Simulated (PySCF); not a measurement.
Run record: geometry optimisation, `[C@H]12[C@H](C1)C=C[C@H]2C(C)=C`.

Computed with PBE0-D3(BJ)/def2-SVP geometry optimisation, gas phase (PySCF 2.14.0). Start geometry: GFN2-xTB. A driver script takes a list of jobs; this job's settings line and coordinates (Å) are shown.

Input:
```
{"job": {"xc": "PBE0", "basis": "def2-SVP", "d3": "d3bj", "grid": 1, "kind": "geom"}, "charge": 0, "multiplicity": 1}
C      2.505323    -0.134695     1.158140
C      1.520041     0.025558     0.289575
C      1.726070     0.651692    -1.055061
C      0.111764    -0.427378     0.591760
C     -0.397726    -1.393150    -0.451418
C     -1.447771    -0.925741    -1.113183
C     -1.874209     0.389934    -0.588226
C     -2.318070     0.362521     0.852217
C     -0.901825     0.710250     0.520152
H      3.511034     0.184071     0.940716
H      2.351439    -0.589869     2.122235
H      2.761588     0.953968    -1.187011
H      1.086517     1.525213    -1.170527
H      1.457540    -0.054391    -1.840082
H      0.099886    -0.898276     1.580685
H      0.087127    -2.341618    -0.607225
H     -1.964363    -1.418506    -1.918807
H     -2.288361     1.126996    -1.260182
H     -2.521348    -0.598002     1.301891
H     -2.965613     1.155881     1.194939
H     -0.547963     1.712486     0.711493
```

Output:
```
step   0  E = -349.45791215  max force = 0.011233
step   1  E = -349.46067140  max force = 0.002107
step   2  E = -349.46070153  max force = 0.000355
step   3  E = -349.46070626  max force = 0.000490
step   4  E = -349.46071087  max force = 0.000140
optimisation converged
```

Energies in Eh; «max force» is the largest Cartesian gradient component in Eh/bohr.

How much energy does the optimisation release, in eV?

E(step 0) − E(last step) = 0.002799 Eh, which is 0.076 eV.

Summary of the converged run: final energy -349.46071 Eh after 4 steps; dipole 0.59 D.

Where do the atoms end?

0.041 Å rms from the input after alignment:
```
atom  x, y, z in Å
C1     2.5480    0.0569    1.1664
C2     1.5537    0.2254    0.2875
C3     1.7611    0.8800   -1.0449
C4     0.1490   -0.2475    0.6025
C5    -0.3723   -1.2402   -0.4169
C6    -1.4361   -0.7750   -1.0851
C7    -1.8678    0.5512   -0.5691
C8    -2.3125    0.5433    0.8725
C9    -0.8911    0.8732    0.5425
H10    3.5658    0.3924    0.9476
H11    2.3762   -0.4230    2.1344
H12    2.8055    1.1908   -1.1845
H13    1.1173    1.7680   -1.1552
H14    1.4836    0.1962   -1.8632
H15    0.1671   -0.7050    1.6073
H16    0.0899   -2.2195   -0.5616
H17   -1.9658   -1.3107   -1.8764
H18   -2.2655    1.3112   -1.2475
H19   -2.5391   -0.4275    1.3246
H20   -2.9437    1.3682    1.2141
H21   -0.5525    1.8984    0.7130
```

The run took 73 s on Arm Neoverse V2, one thread, on a shared host.
Labels such as C1 count atoms from 1, the log's own numbers from 0.
